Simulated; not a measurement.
Species: CH4BN, SMILES `B[C]N` (charge 0, multiplicity 1).

Question: Give a relaxed geometry from PBE0-D4/def2-SVP.

Answer: This is not unique; one that fits is the end point of this relaxation (other conformers can exist; outside a Z-matrix the atoms follow the SMILES, hydrogens last).
Cartesian coordinates (Å) in one orientation:
```xyz
7

B     -1.336    -0.107    -0.111
C      0.064     0.005     0.005
N      1.333     0.107     0.111
H     -1.969    -0.501     0.842
H     -1.859     0.195    -1.160
H      1.796     0.960     0.433
H      1.971    -0.659    -0.120
```
